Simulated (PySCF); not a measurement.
Ionisation energy of Bh⁶⁴⁺ by level of theory

Bh⁶⁴⁺ [Kr] 4d7 (4F) → Bh⁶⁵⁺ [Kr] 4d6 (5D), as a difference of total energies. Calculation: PySCF 2.14, in an even-tempered Gaussian basis (18 s from 10 bohr⁻², ratio 2.5; 14 p from 14 bohr⁻², ratio 2.5; 8 d from 14 bohr⁻², ratio 2.5; 4 f from 62 bohr⁻², ratio 2.7; 3 g from 93 bohr⁻², ratio 2.7); scalar relativity by spin-free X2C-1e. The calculations carry no spin-orbit coupling.

| method | ionisation energy (eV) |
| --- | --- |
| UHF | 4530.6 |
| B3LYP | 4532.9 |
| B97-3 | 4533.5 |

Spin-orbit coupling is strong in these open shells (close to jj coupling). The scalar numbers leave it out and a first-order estimate fails, so it can dominate the gap to the real levels.

Breit and QED terms and the two-electron picture change are absent.

For comparison: 4486 ± 24 eV (theoretical estimate listed by NIST; NIST Atomic Spectra Database, ionization energies).
